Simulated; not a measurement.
Results of a calculation; reference values are marked as such.
Es V, 95 electrons, occupied as [Rn] 5f8.5 6d0.5 (fractional occupations, a model configuration).

Level of theory: scalar-relativistic Kohn-Sham, XLYP, spin-polarised, spherical densities, finite nucleus; open shells are filled with parallel spins first (spin-orbit coupling, left out, can overturn this in heavy ions); Fermi nuclear charge, rms radius 5.85 fm (estimated from 0.836 A^(1/3) + 0.57 fm) (a radial shooting solver on a logarithmic mesh with Libxc functionals).

Energy parts (Ry):
total: -67588.2046
kinetic: 82138.8758
electron-nucleus: -173186.1079
Hartree: 24541.3834
exchange-correlation: -1082.3559

Orbitals (lengths in bohr, moments of r in powers of bohr; r(90%) holds 90 % of the orbital's charge):
orbital,occ.,eigenvalue (Ry),r(90%)
1s down,1,-10220.46,0.0228
1s up,1,-10220.46,0.0228
2s up,1,-1969.993,0.0802
2s down,1,-1969.990,0.0802
2p up,3,-1591.791,0.0799
2p down,3,-1591.788,0.0799
3s up,1,-511.6652,0.195
3s down,1,-511.6033,0.194
3p up,3,-408.4238,0.207
3p down,3,-408.3579,0.207
3d up,5,-328.6535,0.195
3d down,5,-328.6010,0.195
4s up,1,-138.4913,0.406
4s down,1,-138.4515,0.406
4p up,3,-104.8591,0.446
4p down,3,-104.8262,0.446
4d up,5,-74.48467,0.472
4d down,5,-74.44765,0.471
4f up,7,-43.58334,0.476
4f down,7,-43.52405,0.476
5s up,1,-34.63388,0.814
5s down,1,-34.44537,0.812
5p up,3,-23.87996,0.928
5p down,3,-23.64180,0.926
5d up,5,-13.50878,1.09
5d down,5,-13.23698,1.09
6s up,1,-7.76519,1.75
6s down,1,-7.53663,1.76
6p up,3,-5.06229,2.16
6p down,3,-4.89150,2.19
5f up,7,-3.97102,1.60
5f down,1.5,-3.70646,1.64
6d up,0.5,-2.68838,3.07
6d down,0,-2.59669,3.15
7s up,0,-2.57830,3.82
7s down,0,-2.53073,3.86
7p up,0,-1.93173,4.62
7p down,0,-1.89906,4.65
6f up,0,-1.24064,5.35

The highest occupied level is 6d up at -36.577 eV. The spin density at the nucleus is -30.28 e/bohr^3 (1s 0.01, 2s -4.49, 3s -28.72, 4s 27.75, 5s -96.47, 6s 71.64).

Time and hardware: the calculation behind this took 0.5 s of wall time on one thread (processor not recorded).
